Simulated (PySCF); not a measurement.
Compound: C₇H₁₂O₂.
SMILES with atom numbers: `[CH3:1][C:2]([CH3:3])([CH3:4])[C@@H:5]1[CH2:6][O:7][C:8]1=[O:9]` (hydrogens: H10, H11, H12 on C1; H13, H14, H15 on C3; H16, H17, H18 on C4; H19 on C5; H20, H21 on C6)

Structure used (PBE0-D3(BJ)/def2-SVP), in Å, numbered top down from 1:
```xyz
21
C7H12O2 angstrom
C     -1.0994   -1.3741   -0.3515
C     -0.4295   -0.0384   -0.0178
C     -1.1499    0.6353    1.1503
C     -0.4689    0.8684   -1.2507
C      1.0171   -0.3364    0.4012
C      2.0209    0.7973    0.6402
O      2.8606    0.2967   -0.4272
C      1.9977   -0.7150   -0.7016
O      2.0804   -1.5339   -1.5587
H     -2.1372   -1.2151   -0.6830
H     -0.5544   -1.8962   -1.1525
H     -1.1248   -2.0357    0.5292
H     -0.6890    1.6026    1.4071
H     -1.1306    0.0008    2.0505
H     -2.2043    0.8271    0.8964
H     -1.5119    1.0690   -1.5394
H      0.0105    1.8424   -1.0659
H      0.0301    0.3962   -2.1111
H      1.0205   -1.0865    1.2087
H      1.6690    1.8140    0.4148
H      2.5542    0.7855    1.6012
```

Jobs on this species (21 atoms, 70 electrons) with PySCF (density fitting). Hardware of each: one thread of an Intel Xeon at 2.70 GHz, no GPU, shared host. The host was shared with other jobs, so the times are rough. Peak memory is the resident size of the whole Python process, interpreter and libraries included.

| level and settings | work | basis functions | SCF cycles | wall time | peak memory |
| --- | --- | --- | --- | --- | --- |
| PBE0/pcSseg-1, IEF-PCM benzene | shieldings, ring-centre shieldings, charges and field gradients | 213 | ? | ? | ? |
| PBE0-D3(BJ)/def2-SVP, grid level 1 | geometry optimisation from a GFN2-xTB start shaken at random | 186 | 49 | 2.9 min | 0.77 GiB |
| PBE0/pcSseg-1, IEF-PCM chloroform | shieldings, ring-centre shieldings | 213 | 14 | 67 s | 1.2 GiB |

Q: Fill in the missing figures.

A: 
- PBE0/pcSseg-1, IEF-PCM benzene; shieldings, ring-centre shieldings, charges and field gradients: 67 s, 1.2 GiB, 14 SCF cycles

Q: What do all jobs in the table cost together?

A: About 5.1 min; the longest takes about 56 % of that, and about 2.6 times as long as the shortest.
